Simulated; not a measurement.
Reactions of `CC[SiH]([AlH2])S`.

Computed with an electronic-structure code on PBE0-D4/def2-TZVP structures; ΔE is electronic, products minus reactants. CBS: MP2 limit from def2 TZ/QZ plus the TZ coupled-cluster correction, frozen cores. This one scheme is used for every species. def2 core potentials past Kr. For Br, In outer-core shells are correlated without core-valence functions, which leaves a few kJ/mol of doubt a bond. Scalar relativity is left out up to krypton. One conformer a species, not always the lowest. Close contacts that the SMILES don't draw, and that count in the energies: S···Al 2.51 Å in `CC[SiH]([AlH2])S`; S···Al 2.53 Å in `F[SiH]([AlH2])S`; S···Al 2.49 Å in `O[SiH]([AlH2])S`.

Problem. Order these by ΔE at CCSD(T)/CBS, lowest first. (Best estimate.)
A. `CC[SiH]([AlH2])S` + `ClBBr` → `[AlH2][SiH2]S` + `CCB(Cl)Br`
B. `CC[SiH]([AlH2])S` + `O=CO` → `CCOC=O` + `[AlH2][SiH2]S`
C. `CC[SiH]([AlH2])S` + `CC(C)(C)F` → `F[SiH]([AlH2])S` + `CCC(C)(C)C`
D. `CC[SiH]([AlH2])S` + `[OH][Zn][SH]` → `O[SiH]([AlH2])S` + `C[CH2][Zn][SH]`
E. `CC[SiH]([AlH2])S` + `[NH2][In]([F])[F]` → `CC[SiH](F)[AlH2]` + `[NH2][In]([F])[SH]`
F. `CC[SiH]([AlH2])S` + `C=O` → `CCC=O` + `[AlH2][SiH2]S`
G. `CC[SiH]([AlH2])S` + `N=CO` → `N=C[O][AlH2]` + `CC[SiH2]S`
H. `CC[SiH]([AlH2])S` + `BBO` → `BB[O][AlH2]` + `CC[SiH2]S`

Solution. C (-34.0 kcal/mol), H (-30.4 kcal/mol), G (-26.4 kcal/mol), E (-21.8 kcal/mol), D (-6.2 kcal/mol), A (-0.7 kcal/mol), F (+3.0 kcal/mol), B (+17.9 kcal/mol).

Largest T1 diagnostic: 0.016, for `[NH2][In]([F])[F]`.

Wall times of runs on species here (4 to 20 atoms): PBE0-D4/def2-TZVP relaxation (22 runs), 4.1 s to 1.9 min each on 2 to 4 threads, plus one NVIDIA H100 GPU for one of the runs; PBE0-D4/def2-TZVP vibrational analysis (17 runs), 4 s to 7.7 min each on 2 to 4 threads. They ran on various AMD EPYC, Arm Neoverse and Intel Xeon processors (where recorded). Some hosts and some GPUs were shared with other jobs. The program was a development build.
